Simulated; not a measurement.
The numbers below are computed, except where a source is named.
All-electron atom: Mc in [Rn] 5f14 6d10 7s2 7p1 6f2 (a chosen configuration; the ground configuration is not known). Level of theory: Dirac Kohn-Sham, PBE, spin-unpolarised, spherical densities, finite nucleus; open shells fill j = l - 1/2 first; Fermi nuclear charge, rms radius 6.1 fm (estimated from 0.836 A^(1/3) + 0.57 fm) (a radial shooting solver on a logarithmic mesh with Libxc functionals).

Normalised radial functions P(r) = r R(r) (large component), r in bohr:

r           5f7/2    6d5/2    7s1/2
0.00107    0.0000   0.0000   0.0706
0.001521   0.0000   0.0001   0.0791
0.00218    0.0000   0.0002   0.0850
0.003125   0.0000   0.0005   0.0850
0.00448    0.0000   0.0012   0.0745
0.00637    0.0001   0.0031   0.0494
0.00913    0.0004   0.0080   0.0052
0.01309    0.0016   0.0194  -0.0534
0.01861    0.0054   0.0435  -0.1055
0.02667    0.0179   0.0904  -0.1141
0.03823    0.0544   0.1633  -0.0372
0.05436    0.1442   0.2349   0.0999
0.07791    0.3332   0.2272   0.1615
0.1117     0.6129   0.0385  -0.0046
0.1601     0.8009  -0.2572  -0.2175
0.2276     0.5422  -0.2893  -0.0543
0.3262    -0.3154   0.1512   0.2924
0.4676    -1.1979   0.4865   0.0490
0.6648    -1.3245   0.0609  -0.4296
0.9529    -0.7957  -0.6970  -0.1324
1.366     -0.2730  -0.9376   0.6181
1.942     -0.0528  -0.6387   0.8335
2.784     -0.0046  -0.2531   0.4908
3.99      -0.0001  -0.0550   0.1419
5.719     0.0000  -0.0054   0.0175
8.132     0.0000  -0.0002   0.0008
11.66     0.0000  0.0000   0.0000
16.71     0.0000  0.0000   0.0000
23.75      0.0000  0.0000   0.0000
34.05      0.0000  0.0000   0.0000

5f7/2: eigenvalue -115.73 eV, 1 radial node at r = 0.291 bohr, <r> = 0.665 bohr, 90 % of the charge inside 0.996 bohr. 6d5/2: eigenvalue -28.476 eV, 3 radial nodes at r = 0.117, 0.295, 0.684 bohr, <r> = 1.51 bohr, 90 % of the charge inside 2.22 bohr. 7s1/2: eigenvalue -26.810 eV, 6 radial nodes at r = 0.00946, 0.0423, 0.111, 0.239, 0.482, 1.02 bohr, <r> = 2.02 bohr, 90 % of the charge inside 2.88 bohr.

Timing: the run behind this took 0.28 s (wall time) on one thread (processor not recorded).
